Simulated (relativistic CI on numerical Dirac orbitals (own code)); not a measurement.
## Inner-shell lines of Rf75+

Computed by Dirac-Coulomb-Breit CI, orbitals from a KLI potential per configuration, model QED (radiative potential, 1s self-energy scaled to tabulated hydrogen-like ionisation energies), unscaled Slater integrals (own radial code, finite nucleus).

Configurations in the expansion (outside the closed core [Ne] 3s2 3d10): 3p6 4s, 3p5 4s2, 3p5 4s 4d, 3p5 4s 5s, 3p5 4p 5s, 3p6 4p, 3p5 4p 4d. Levels of other configurations are missing.

The table holds the strongest lines. The upper levels have an inner-shell vacancy. Auger decay, open to those above the ionisation limit, is not computed, and radiative decays to configurations outside the model are missing too. Absolute energies can be off by a few tenths of a per cent, so close lines can change order. LS names give the leading component, which can be well under half, for lower levels too. Brackets number the levels in order of energy.

| λ (Å) | Upper | Lower | A (s⁻¹) | gA (s⁻¹) |
| --- | --- | --- | --- | --- |
| 2.21722 | 3p5 4p 4d 2D_5/2 [50] | 3p6 4p 2P°_3/2 [3] | 2.39e+14 | 1.43e+15 |
| 2.21409 | 3p5 4p 4d 2P_3/2 [52] | 3p6 4p 2P°_3/2 [3] | 1.97e+14 | 7.88e+14 |
| 2.21378 | 3p5 4p 4d 2P_1/2 [30] | 3p6 4p 2P°_1/2 [2] | 6.22e+14 | 1.24e+15 |
| 2.21363 | 3p5 4s 4d 2P°_3/2 [14] | 3p6 4s 2S_1/2 [1] | 6.06e+14 | 2.42e+15 |
| 2.21282 | 3p5 4p 4d 2D_3/2 [32] | 3p6 4p 2P°_1/2 [2] | 6.03e+14 | 2.41e+15 |
| 2.21255 | 3p5 4p 4d 2D_5/2 [54] | 3p6 4p 2P°_3/2 [3] | 3.45e+14 | 2.07e+15 |
| 2.21237 | 3p5 4p 4d 2P_1/2 [55] | 3p6 4p 2P°_3/2 [3] | 3.81e+14 | 7.62e+14 |
| 2.21088 | 3p5 4s 4d 2P°_1/2 [16] | 3p6 4s 2S_1/2 [1] | 6.02e+14 | 1.20e+15 |
| 2.20752 | 3p5 4p 4d 2P_3/2 [57] | 3p6 4p 2P°_3/2 [3] | 4.01e+14 | 1.60e+15 |
| 2.20546 | 3p5 4p 4d 2S_1/2 [59] | 3p6 4p 2P°_3/2 [3] | 2.50e+14 | 5.00e+14 |
| 2.20353 | 3p5 4p 4d 2D_5/2 [60] | 3p6 4p 2P°_3/2 [3] | 4.23e+13 | 2.54e+14 |
| 1.76135 | 3p5 4p 5s 2D_5/2 [90] | 3p6 4p 2P°_3/2 [3] | 5.63e+13 | 3.38e+14 |
| 1.70724 | 3p5 4p 4d 2D_3/2 [80] | 3p6 4p 2P°_1/2 [2] | 2.09e+14 | 8.35e+14 |
| 1.70569 | 3p5 4s 4d 4D°_1/2 [72] | 3p6 4s 2S_1/2 [1] | 2.23e+14 | 4.45e+14 |
| 1.70561 | 3p5 4p 4d 4D_3/2 [95] | 3p6 4p 2P°_3/2 [3] | 8.97e+13 | 3.59e+14 |
| 1.70436 | 3p5 4s 4d 2P°_3/2 [74] | 3p6 4s 2S_1/2 [1] | 2.19e+14 | 8.76e+14 |
| 1.70371 | 3p5 4p 4d 4D_3/2 [98] | 3p6 4p 2P°_3/2 [3] | 1.32e+14 | 5.28e+14 |
| 1.70337 | 3p5 4p 4d 2D_5/2 [99] | 3p6 4p 2P°_3/2 [3] | 2.12e+14 | 1.27e+15 |
| 1.70325 | 3p5 4p 4d 4P_1/2 [100] | 3p6 4p 2P°_3/2 [3] | 2.21e+14 | 4.42e+14 |
| 1.70299 | 3p5 4p 4d 2P_1/2 [81] | 3p6 4p 2P°_1/2 [2] | 2.23e+14 | 4.46e+14 |

Cost: the calculation behind this took 0.29 s of wall time on one thread (processor not recorded).
